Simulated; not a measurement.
Pd IV, 43 electrons, occupied as [Kr] 4d7. Calculated with a radial shooting solver on a logarithmic mesh with Libxc functionals: scalar-relativistic Kohn-Sham, exchange-only LDA, spin-unpolarised, spherical densities, finite nucleus; Fermi nuclear charge, rms radius 4.5318 fm.

Unscreened Slater integrals over Kohn-Sham orbitals (hartree).

\begin{tabular}{lr}
integral & value \\ \hline
F0(4d,4d) & 0.68919 \\
F2(4d,4d) & 0.34523 \\
F4(4d,4d) & 0.22624 \\
F0(4d,4p) & 0.76728 \\
F2(4d,4p) & 0.37960 \\
G1(4d,4p) & 0.47808 \\
G3(4d,4p) & 0.29243 \\
F0(4d,4s) & 0.79156 \\
G2(4d,4s) & 0.35178 \\
F0(4d,3d) & 0.93225 \\
F2(4d,3d) & 0.18144 \\
F4(4d,3d) & 0.079887 \\
G0(4d,3d) & 0.057591 \\
G2(4d,3d) & 0.066348 \\
G4(4d,3d) & 0.050372 \\
F0(4p,4p) & 0.87853 \\
F2(4p,4p) & 0.46035 \\
F0(4p,4s) & 0.91560 \\
G1(4p,4s) & 0.62093 \\
F0(4p,3d) & 1.1392 \\
F2(4p,3d) & 0.27040 \\
G1(4p,3d) & 0.086230 \\
G3(4p,3d) & 0.084025 \\
F0(4s,4s) & 0.95842 \\
F0(4s,3d) & 1.2229 \\
G2(4s,3d) & 0.10032 \\
F0(3d,3d) & 2.5413 \\
F2(3d,3d) & 1.2619 \\
F4(3d,3d) & 0.80403 \\
\end{tabular}

Derived for the open shells (J is the average intra-shell exchange parameter used in DFT+U). 4d: Racah B = F2/49 - 5 F4/441 = 0.004480 hartree, C = 35 F4/441 = 0.01796 hartree, C/B = 4.01, F4/F2 = 0.655, J = (F2 + F4)/14 = 0.04082 hartree.

Cost: the run behind this took 0.08 s of wall time on one thread (processor not recorded).
